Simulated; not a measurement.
Reaction (ligand exchange at the Si–O bond): `CO[SiH](O)S` + H–F → `O[SiH](F)S` + CH₃OH

Isolated molecules relaxed with PBE0-D4/def2-TZVP; ΔE leaves out vibrations. CCSD(T)/CBS adds triple-zeta CCSD(T) − MP2 to the extrapolated MP2 energy (def2 sets, frozen cores). This one scheme is used for every species. DFT in def2-TZVPP. B3LYP here is the variant with VWN-RPA as its local correlation; programs differ in this. One conformer a species, not always the lowest.

```csv
level,ΔE (kcal/mol),difference from CCSD(T)/CBS
PBE-D4,-10.0,-0.7
r2SCAN-D4,-10.8,-1.5
PBE0-D4,-9.7,-0.4
B3LYP-D4,-10.0,-0.7
ωB97X-V,-10.4,-1.1
ωB97M-V,-10.3,-1.0
B2PLYP,-11.0,-1.7
PBE,-11.5,-2.2
r2SCAN,-11.2,-1.9
PBE0,-11.0,-1.7
B3LYP,-12.3,-3.0
HF/def2-TZVPP,-12.4,-3.1
MP2/def2-TZVPP,-8.7,0.6
SCS-MP2/def2-TZVPP,-9.7,-0.4
CCSD/def2-TZVPP,-9.8,-0.5
CCSD(T)/def2-TZVPP,-9.4,-0.1
HF/def2-QZVPP,-12.6,-3.3
MP2/def2-QZVPP,-8.7,0.6
SCS-MP2/def2-QZVPP,-9.7,-0.4
HF/CBS(def2),-12.6,-3.3
MP2/CBS(def2),-8.6,0.7
CCSD/CBS(def2),-9.8,-0.5
CCSD(T)/CBS,-9.3,0
```

Largest T1 diagnostic among the species: 0.012.

The D4 term adds +2.2 kcal/mol with B3LYP and +1.3 kcal/mol with PBE0; it sums over pairs of atoms, weighted by their polarisabilities, and B3LYP, whose exchange is more repulsive, gets the larger term. In def2-TZVPP, CCSD(T) changes the Hartree–Fock value by +3.0 kcal/mol (the triples alone add +0.5 kcal/mol) and MP2 changes it by +3.7 kcal/mol.

CCSD(T)/CBS has its own doubt, a few kJ/mol and more with outer-core shells, so smaller differences from it don't rank the levels.

Wall times of runs on species here (2 to 11 atoms): PBE-D4/def2-TZVPP single point (4 runs), 0.2 to 2.8 s each on 2 to 4 threads; B97M-V/def2-TZVPP single point (3 runs), 0.45 to 8 s each on 2 threads; PBE0-D4/def2-TZVP relaxation (4 runs), 0.76 s to 2.1 min each on 2 to 4 threads; CCSD(T)/def2-QZVPP single point (2 runs), 0.75 to 87 s each on 2 threads. They ran on Arm Neoverse V1 or Arm Neoverse V2 (where recorded). Some hosts were shared with other jobs. The program was a development build.
